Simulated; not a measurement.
Program: an electronic-structure code.

Input:

```yaml
crystal:
  periodic: [false, false, false]
  atoms:
    - { symbol: Ge, position_ang: [-1.098023, -0.746375, 0.207201] }
    - { symbol: Si, position_ang: [-0.001003, 1.375681, 0.091473] }
    - { symbol: F, position_ang: [-0.067412, -2.101355, -0.20286] }
    - { symbol: F, position_ang: [-1.722741, -1.129688, 1.790573] }
    - { symbol: F, position_ang: [-2.463286, -0.888155, -0.869992] }
    - { symbol: H, position_ang: [2.684695, -0.675217, -0.654053] }
    - { symbol: H, position_ang: [2.081342, -1.146604, -0.575936] }
    - { symbol: H, position_ang: [1.106915, 1.363591, 1.099006] }
    - { symbol: H, position_ang: [0.512747, 1.536495, -1.306145] }
    - { symbol: H, position_ang: [-1.033235, 2.411628, 0.420731] }
basis:
  gaussian: { orbitals: def2-SVP }
hamiltonian:
  xc: pbe
  dispersion: d4
neb:
  order_check: false
  images: 7
  f_tol: 0.2
  max_iterations: 8
  final_atoms:
    - { symbol: Ge, position_ang: [-0.52054558, -1.90267467, -0.11181308] }
    - { symbol: Si, position_ang: [0.59972163, 1.8986172, 0.08550086] }
    - { symbol: F, position_ang: [-1.51748822, -3.23966202, -0.58220889] }
    - { symbol: F, position_ang: [-0.67364385, -1.76038464, 1.60711497] }
    - { symbol: F, position_ang: [-1.26983602, -0.49062184, -0.80083471] }
    - { symbol: H, position_ang: [1.03660319, 0.59089119, 0.69355895] }
    - { symbol: H, position_ang: [0.93038969, -2.0798734, -0.56883955] }
    - { symbol: H, position_ang: [1.536465, 2.97235313, 0.56487346] }
    - { symbol: H, position_ang: [0.678271, 1.79998475, -1.41042403] }
  initial_path: idpp
```

Run as:

```bash
$ dft run input.yaml --threads 2 --pin off --max-ram 3072MiB --backend cpu --events-out ev --progress --plain --runs-dir out
```

Question: Does this input run?

Answer: The input was rejected before any iteration.

```
Error: invalid value for `neb.final_atoms`: lists 9 atoms but crystal.atoms has 10 — the final endpoint must contain the same atoms in the same order
```

The PBE-D4/def2-SVP path search behind this (10 atoms in its input) lasted 0.02 s of wall time on 2 threads of Intel Xeon 6975P-C (Granite Rapids). The host was shared, and the program was a development build.
